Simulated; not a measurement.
`B[Si](F)(F)F` + `C=C=CN` → `BNC=C=C` + `F[SiH](F)F`  (cleavage of the B–Si bond)

Isolated molecules relaxed with PBE0-D4/def2-TZVP; ΔE leaves out vibrations. CBS: MP2 limit from def2 TZ/QZ plus the TZ coupled-cluster correction, frozen cores. Functionals use def2-TZVPP. One conformer a species, not always the lowest.

```csv
level,ΔE (eV)
B97M-V,-1.85
RPA@PBE/def2-TZVPP,-1.88
HF/def2-TZVPP,-1.84
MP2/CBS(def2),-1.98
```

**Question.** What does CCSD(T)/CBS give? (An estimate is asked.)

**Answer.** Computed: -1.90 eV. The listed levels differ from it by 0.05, 0.02, 0.06, -0.08 eV.

Largest T1 diagnostic among the species: 0.014.

At CCSD(T), def2-SVP lies −0.16 eV from the extrapolated value and def2-TZVPP −0.01 eV. Leaving LDA and LC-ωPBE aside and taking each functional with its dispersion term where it has one, the values, not all of them listed here, spread over 0.12 eV, from B2PLYP to revPBE-D4. LDA lies −0.17 eV from PBE without D4. In def2-TZVPP, CCSD(T) changes the Hartree–Fock value by −0.08 eV (the triples alone add −0.03 eV) and MP2 changes it by −0.16 eV.

CCSD(T)/CBS has its own doubt, a few kJ/mol and more with outer-core shells, so smaller differences from it don't rank the levels.

Wall-clock times of runs on species here (5 to 11 atoms): revPBE-D4/def2-TZVPP single point (4 runs), 1.1 to 3 s each; PBE0-D4/def2-TZVP vibrational analysis (4 runs), 37 s to 3.3 min each. They ran on 2 threads of Arm Neoverse V1 or Arm Neoverse V2 (where recorded). Some hosts were shared, and the program was a development build.
